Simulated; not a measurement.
Isolated molecules relaxed with PBE0-D4/def2-TZVP; ΔE leaves out vibrations. CBS: MP2 limit from def2 TZ/QZ plus the TZ coupled-cluster correction, frozen cores. This one scheme is used for every species. Functionals use def2-TZVPP. HSE06 is defined as in plane-wave codes. For Sc outer-core shells are correlated without core-valence functions, which leaves a few kJ/mol of doubt a bond. Scalar relativity is left out up to krypton. One conformer a species, not always the lowest.

`NC#C[SiH3]` + `[OH][Sc]([OH])[OH]` → `[OH][Sc]([OH])[O][SiH3]` + `C#CN`  (ligand exchange at the Si–C bond)

`NC#C[SiH3]`:

Cartesian coordinates in Å:
```
N -2.286 0.501 -0.684
C -1.036 0.222 -0.309
C 0.083 -0.076 0.051
Si 1.751 -0.514 0.587
H -2.744 1.250 -0.187
H -2.461 0.512 -1.677
H 2.228 0.472 1.592
H 2.674 -0.500 -0.577
H 1.790 -1.867 1.202
```

`[OH][Sc]([OH])[OH]`:

Z-matrix (Å, degrees):
```
Sc
O 1 1.872
O 1 1.872 2 120.0
O 1 1.872 2 120.0 3 -180.0
H 2 0.952 1 166.3 3 180.0
H 3 0.952 1 166.2 2 0.0
H 4 0.952 1 166.2 2 180.0
```

`[OH][Sc]([OH])[O][SiH3]`:

```xyz
10

O    -2.610   -0.433   -0.703
Sc   -0.952   -0.881    0.018
O    -0.623   -2.553    0.771
O     0.447    0.408   -0.014
Si    1.638    1.512   -0.035
H    -3.473   -0.249   -1.059
H    -0.508   -3.422    1.143
H     1.868    2.064    1.331
H     2.914    0.908   -0.512
H     1.300    2.647   -0.940
```

`C#CN`:

Cartesian coordinates in Å:
```
C 0.032 0.826 -1.186
C -0.005 0.196 -0.163
N -0.056 -0.450 1.014
H 0.066 1.378 -2.093
H -0.846 -1.067 1.127
H 0.809 -0.883 1.301
```

```json
{"level": "BLYP-D4", "ΔE (eV)": "-0.65"}
{"level": "HSE06-D4", "ΔE (eV)": "-0.62"}
{"level": "ωB97M-V", "ΔE (eV)": "-0.70"}
{"level": "PBE-QIDH", "ΔE (eV)": "-0.69"}
{"level": "revPBE", "ΔE (eV)": "-0.54"}
{"level": "PBE0", "ΔE (eV)": "-0.62"}
{"level": "HF/def2-TZVPP", "ΔE (eV)": "-0.89"}
{"level": "CCSD/CBS(def2)", "ΔE (eV)": "-0.77"}
```

**Question.** What does CCSD(T)/CBS give? (Best estimate.)

**Answer.** The calculation gave: -0.74 eV. The listed levels differ from it by 0.09, 0.12, 0.04, 0.05, 0.20, 0.12, -0.15, -0.03 eV.

Largest T1 diagnostic among the species: 0.016.

From PBE to PBE0 (25 % exact exchange), in def2-TZVPP and without D4, ΔE moves by −0.06 eV. At CCSD(T), def2-SVP lies −0.04 eV from the extrapolated value and def2-TZVPP +0.01 eV. Leaving LDA and LC-ωPBE aside and taking each functional with its dispersion term where it has one, the values, not all of them listed here, spread over 0.24 eV, from BHLYP-D4 to revPBE-D4.

CCSD(T)/CBS has its own doubt, a few kJ/mol and more with outer-core shells, so smaller differences from it don't rank the levels.

Wall times of runs on species here (6 to 10 atoms): HSE06-D4/def2-TZVPP single point, 0.6 s on 2 threads; BLYP-D4/def2-TZVPP single point (4 runs), 0.5 to 2.4 s each on 2 to 4 threads; LC-wPBE/def2-TZVPP single point (3 runs), 2 to 2.8 s each on 2 to 4 threads; CCSD(T)/def2-SVP single point (4 runs), 0.4 to 5.5 s each on 2 to 4 threads; PBE0-D4/def2-TZVP relaxation (4 runs), 4.1 to 24 s each on 2 to 4 threads; PBE0-D4/def2-TZVP vibrational analysis (4 runs), 15 s to 2 min each on 2 to 4 threads. The processor was Arm Neoverse V1 (where recorded). Some hosts were shared, and the program was a development build.
